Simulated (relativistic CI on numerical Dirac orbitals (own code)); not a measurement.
# One change at a time: Lr⁹³⁺

Base calculation: Dirac-Coulomb-Breit CI, KLI orbitals optimised for each configuration, a model potential for QED, unscaled Slater integrals.

Configurations in the expansion (outside the closed core 1s2): 2s²2p⁶, 2s²2p⁵3s, 2s²2p⁵3p, 2s²2p⁵3d, 2s2p⁶3s, 2s2p⁶3p, 2s²2p⁵4s, 2s2p⁶3d, 2s²2p⁵4p, 2s²2p⁵4d, 2s²2p⁵4f, 2s²2p⁴3s², 2s²2p⁴3s3p, 2s²2p⁴3s3d, 2s²2p⁴3p², 2s²2p⁴3p3d. Levels of other configurations are missing.

Variants: (1) configuration mixing switched off. Shifts of the energy above 2s²2p⁶ ¹S0, in eV, for the lowest level and the first level of each name with at least 55 % of one term (blank where a level changes its place among those of its configuration and J or its character, or is not in the variant):

```
        Level     Base  Δ(1)
   2s²2p⁶ ¹S0      0.0   0.0
2s²2p⁵3s ³P°2  15845.0  -0.4
2s²2p⁵3s ¹P°1  15859.5  -0.3
 2s²2p⁵3p ³D3  18064.3  -1.0
 2s²2p⁵3p ¹P1  18066.3  -0.8
 2s²2p⁵3p ³P2  18086.7  -1.1
 2s²2p⁵3p ¹S0  18180.9  +0.1
2s²2p⁵3d ³P°0  18308.9  -0.5
2s²2p⁵3d ³P°1  18322.0  -0.6
2s²2p⁵3d ³F°4  18706.0  -1.1
2s²2p⁵3d ³D°3  18733.9  -1.0
2s²2p⁵3d ¹P°1  18773.5  -0.7
2s²2p⁵3s ³P°0  22801.2  -0.4
2s²2p⁵3s ³P°1  22803.4  -1.1
```

At this charge energies of transitions that change n are usually good to better than 1 %, and those within a shell (Δn = 0) to a few per cent.

Ionisation energy from the two ground configurations alone: base 32367.8 eV. The NIST ASD value (theoretical) is 32400 eV.

LS names give the leading component of a level, which can be under half, so a name can repeat, a term be missing and a line seem to break the LS rules.

Time and hardware: two timed runs behind this took 1.3 s of wall time each, on one thread (processor not recorded).
